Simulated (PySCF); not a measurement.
RuCp(CO)2F, C7H5FO2Ru (singlet state).
SMILES: `[O+]#[C-]->[Ru+]1234([F])(<-[C-]#[O+])<-[cH]5[cH]->1[cH]->2[cH-]->3[cH]->45`

The closed-shell ground state was solved at several levels (PySCF, density fitting, gas phase). Geometry: PBE0-D3(BJ)/def2-SVP; no solvent, vibrations or thermal averaging. Atoms past krypton carry effective core potentials; spin–orbit coupling is left out.

| level | basis functions | HOMO (eV) | LUMO (eV) | gap (eV) | dipole (D) |
| --- | --- | --- | --- | --- | --- |
| PBE0/pcSseg-1 (def2-TZVP on Ru) | 235 | -6.70 | -1.39 | 5.31 | 5.23 |
| B3LYP/pcSseg-1 (def2-TZVP on Ru) | 235 | -6.45 | -1.63 | 4.82 | 5.21 |

(1) What might PBE0/def2-SVPD (283 basis functions) give for the same quantities?

(2) How far do the dipole and the HOMO energy spread over the levels?

## Answers

(1) HOMO -6.79 eV, LUMO -1.48 eV, gap 5.31 eV, dipole 5.37 D.

(2) The dipole runs from 5.21 to 5.37 D (mean 5.27 D) and the HOMO from -6.79 to -6.45 eV.

Wall times with 16 atoms in the input: B3LYP/pcSseg-1 Ru:def2-TZVP NMR shielding, 2.8 min; PBE0/pcSseg-1 Ru:def2-TZVP NMR shielding, 3.6 min; TDDFT PBE0/def2-SVPD, 27 min. They ran on one thread of Intel Xeon at 2.5 GHz. Each time covers all that its run computed. The hosts were shared, so the times are rough.
